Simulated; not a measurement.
Values are calculated unless marked as measured or tabulated.
All-electron atom: Pu2+ in [Rn] 5f5 7p1 (not the ground configuration). Level of theory: scalar-relativistic Kohn-Sham, AM05, spin-polarised, spherical densities, point nucleus; open shells are filled with parallel spins first (spin-orbit coupling, left out, can overturn this in heavy ions) (a radial shooting solver on a logarithmic mesh with Libxc functionals).

Normalised radial functions P(r) = r R(r), r in bohr:

```
   r/bohr * 6p down (the largest magnitude, 0.867, reaches the edge; | marks zero)
0.0006275                             *
 0.001014                             *
 0.001639                             *
 0.002648                             *
 0.004314                             |*
 0.006973                             |*
  0.01127                             |  *
  0.01821                             |   *
  0.02943                             |    *
  0.04756                             |  *
  0.07686                         *   |
   0.1252                       *     |
   0.2023                             |     *
    0.327                             |     *
   0.5285               *             |
    0.854                             *
     1.38                             |                          *
     2.23                             |                  *
    3.634                             |   *
    5.872                             *
     9.49                             *
```

6p down: eigenvalue -39.694 eV, 4 radial nodes at r = 0.0578, 0.164, 0.377, 0.849 bohr, <r> = 1.73 bohr, 90 % of the charge inside 2.49 bohr.

The run behind this took 0.53 s (wall time) on one thread (processor not recorded).
